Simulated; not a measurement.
## What each rung costs, and what it gives

The pair of C₃H₆O₂ (SMILES COC(C)=O, atoms 1–11) and GeF₄ (SMILES F[Ge](F)(F)F, atoms 12–16), both closed shells, in one local arrangement (a lower one may exist), relaxed at PBE0-D4/def2-TZVP:

```
16
angstrom
C 0.7263 1.7581 -0.8561
O 0.2010 0.4805 -0.4864
C -0.1261 -0.3134 -1.5302
C -0.6681 -1.6324 -1.0820
O 0.0157 0.0333 -2.6688
H 1.6336 1.6359 -1.4479
H -0.0062 2.3113 -1.4441
H 0.9410 2.2743 0.0747
H 0.0715 -2.1522 -0.4709
H -0.9156 -2.2296 -1.9555
H -1.5573 -1.4821 -0.4676
F -1.6177 -0.2263 1.7682
Ge -0.0597 -0.1287 2.4228
F -0.2014 -0.4605 4.0798
F 0.9775 -1.2990 1.7749
F 0.5853 1.4309 2.2892
```

Interaction energies are counterpoise-corrected; the time is that of the whole pair.

Program: an electronic-structure code. Basis: as named in each row. Cores are frozen in the correlated methods. Filled d shells of the heavier atoms are correlated. The def2 sets are not built for correlating such inner shells, so the correlated values are less sure here. B3LYP uses VWN-RPA correlation. Extrapolation: Hartree–Fock as exp(−7.88 √X), correlation as X^−2.97.

Times are rough, for one single point on 11 threads of a shared host (AMD EPYC 7R13), with one NVIDIA H100 (or a share of it) where marked.

The estimate by CCSD(T) at an estimated basis limit (MP2 extrapolated from triple and quadruple zeta, plus CCSD(T) − MP2 in triple zeta) is -5.78 kcal/mol.

```
   method        basis   time (s)  interaction energy (kcal/mol)  method less estimate
 HSE06-D4  def2-TZVPPD   3 (H100)                          -5.49                  0.29
  PBE0-D4  def2-TZVPPD   3 (H100)                          -5.58                  0.20
   PBE-D4  def2-TZVPPD   3 (H100)                          -5.21                  0.57
  wB97X-V  def2-TZVPPD   3 (H100)                          -5.94                 -0.16
 B3LYP-D4  def2-TZVPPD   3 (H100)                          -6.07                 -0.28
revPBE-D4  def2-TZVPPD   4 (H100)                          -4.61                  1.17
  BLYP-D4  def2-TZVPPD   4 (H100)                          -5.47                  0.31
r2SCAN-D4  def2-TZVPPD   4 (H100)                          -5.96                 -0.18
   B97M-V  def2-TZVPPD   4 (H100)                          -6.08                 -0.29
  wB97M-V  def2-TZVPPD   4 (H100)                          -6.07                 -0.28
   B2PLYP  def2-TZVPPD   6 (H100)                          -3.30                  2.48
      MP2  def2-QZVPPD   6 (H100)                          -5.11                  0.67
  CCSD(T)  def2-TZVPPD  45 (H100)                          -5.12                  0.66
```

T1 diagnostic: at most 0.015.
